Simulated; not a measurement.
Values are calculated unless marked as measured or tabulated.
Ionisation of Ra, [Rn] 7s2, to Ra+, [Rn] 7s1, under several functionals. Scalar-relativistic Kohn-Sham, spin-polarised, spherical densities, finite nucleus; open shells are filled with parallel spins first (spin-orbit coupling, left out, can overturn this in heavy ions); a radial shooting solver on a logarithmic mesh with Libxc functionals.

| functional | E(Ra) (hartree) | Exc (hartree) | IE (eV) | -e(HOMO) (eV) | <r> HOMO (bohr) | IE error (eV) |
|---|---|---|---|---|---|---|
| OLYP | -24971.2439 | -444.6856 | 5.059 | 2.958 | 4.827 | -0.219 |
| B86b exchange with PBE correlation | -24964.5609 | -437.7214 | 5.296 | 3.298 | 4.731 | +0.018 |
| revPBE | -24963.4152 | -436.5885 | 5.208 | 3.232 | 4.764 | -0.070 |
| LDA (Slater exchange, Perdew-Zunger correlation) | -24950.2258 | -423.4777 | 5.505 | 3.423 | 4.679 | +0.227 |
| LDA (Slater exchange, Perdew-Wang correlation) | -24950.2139 | -423.4654 | 5.492 | 3.419 | 4.681 | +0.214 |
| exchange-only LDA | -24940.9440 | -414.1128 | 4.505 | 2.640 | 4.837 | -0.774 |
| XLYP | -24965.3634 | -438.4971 | 5.309 | 3.148 | 4.745 | +0.031 |
| exchange-only PBE | -24957.5520 | -430.6573 | 4.698 | 2.707 | 4.897 | -0.580 |
| TASK exchange with Perdew-Wang LDA correlation | -24963.6876 | -433.3377 | 4.510 | 3.393 | 4.958 | -0.768 |
| AM05 | -24950.7755 | -424.0367 | 5.207 | 3.235 | 4.729 | -0.071 |
| PBE | -24962.9489 | -436.1165 | 5.290 | 3.280 | 4.741 | +0.012 |

NIST Atomic Spectra Database: 5.278 eV (measured). Closest: PBE. The Delta-SCF values span 1.00 eV, the total energies 30.30 hartree. The highest occupied level is 7s.

Cost: 22 timed runs behind this took 0.26 to 0.35 s of wall time each (median 0.28 s), on one thread (processor not recorded).
